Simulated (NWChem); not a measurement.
|  | SMILES | formula | geometry optimised at |
|---|---|---|---|
| A | [OH][Au]<-[OH2] | AuH3O2 | PBE-D3(BJ)/def2-SVP |
| B | OB(N)C=C | C2H6BNO | B3LYP/6-31G* (spherical d) |
| C | [OH][Cd][I] | CdHOI | PBE0/def2-SVP |
| D | [O]([Ga]([OH])[F])C | CH4FGaO2 | PBE0/def2-SVP |

**Question.** Rank by dipole moment, lowest first, as NWChem gives it at PBE/def2-SVP; def2 core potentials past Kr. Flexible species stand in one conformer each, which need not be the lowest.

**Answer.** C (1.52 D), D (1.78 D), B (2.73 D), A (5.49 D)
